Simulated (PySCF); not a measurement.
# NMR parameters of Mo(AsH3)(CO)5

Mo(AsH3)(CO)5, C5H3AsMoO5, point group C1.

Geometry (Å), atoms numbered from 1 in this order:
```xyz
15

Mo    0.0044   -0.0060   -0.4899
As   -0.0139   -0.0112    2.1031
H     1.2518    0.2767    2.8812
H    -0.4120   -1.2584    2.8624
H    -0.9092    0.9501    2.8549
C     0.0124   -0.0011   -2.4845
O     0.0164    0.0006   -3.6316
C     2.0478   -0.0104   -0.4905
O     3.1919   -0.0113   -0.5039
C    -2.0389    0.0052   -0.5045
O    -3.1831    0.0131   -0.5298
C     0.0117    2.0373   -0.4887
O     0.0160    3.1817   -0.5044
C    -0.0086   -2.0493   -0.5046
O    -0.0195   -3.1933   -0.5253
```

GIAO calculations in PySCF 2.14.0 with density-fitted response routines on the PBE0-D3(BJ)/def2-SVP structure: isolated species, scalar relativity only through the core potential, equivalent atoms averaged; basis pcSseg-1 (def2-TZVP on Mo).

(1) Give the isotropic shieldings (ppm) with PBE0, wB97X-D.

(2) And the chemical shifts, against references computed in the same way?

(3) Which part of the shielding of As2 depends on the functional?

## Answers

(1) 
| atoms | environment | PBE0 | wB97X-D |
| --- | --- | --- | --- |
| As2 | arsenic bonded to Mo, 3 H | 1670 | 1657 |
| O7 | oxygen bonded to C | -90.7 | -93.6 |
| O9/O11/O13/O15 | oxygen bonded to C | -88.3 | -90.7 |
| C6 | carbon bonded to Mo, O | -37.7 | -40.4 |
| C8/C10/C12/C14 | carbon bonded to Mo, O | -33.7 | -36.0 |
| H3/H4/H5 | hydrogen on an arsenic bonded to Mo | 27.46 | 27.70 |
| HOMO–LUMO gap (eV) | – | 4.97 | 8.17 |

(2) 
| atoms | nucleus, reference | PBE0 | wB97X-D |
| --- | --- | --- | --- |
| As2 | ⁷⁵As, AsH3 | 241 | 239 |
| O7 | ¹⁷O, H2O | 425.2 | 426.8 |
| O9/O11/O13/O15 | ¹⁷O, H2O | 422.8 | 423.9 |
| C6 | ¹³C, TMS | 222.1 | 225.0 |
| C8/C10/C12/C14 | ¹³C, TMS | 218.1 | 220.5 |
| H3/H4/H5 | ¹H, TMS | 3.80 | 3.68 |

(3) Diamagnetic: PBE0 2874, wB97X-D 2874 ppm; paramagnetic: PBE0 -1205, wB97X-D -1217 ppm. The diamagnetic part, set mainly by inner electrons, hardly moves; the paramagnetic part goes with low-lying magnetically allowed excitations and carries the spread.

Mo is described by an effective core potential, so it has no shielding of its own here; spin–orbit effects on the atoms bonded to it, which can be large, are absent, and the values of these neighbours are rough. Relativistic effects, spin–orbit coupling among them, are left out; they matter for As and for the light atoms bonded to it. Unscaled 17O shifts of doubly bonded oxygen tend to come out too high, by tens of ppm or more. Experimental scales use liquid or dissolved standards, which lie at an offset from isolated H2O (liquid H2O: subtract about 36 ppm).

Wall-clock times with 15 atoms in the input: wB97X-D/pcSseg-1 Mo:def2-TZVP NMR shielding, 4.5 min; PBE0/pcSseg-1 Mo:def2-TZVP NMR shielding, 4.8 min. They ran on one thread of Intel Xeon at 2.5 GHz. Each time covers all that its run computed. The hosts were shared with other jobs.
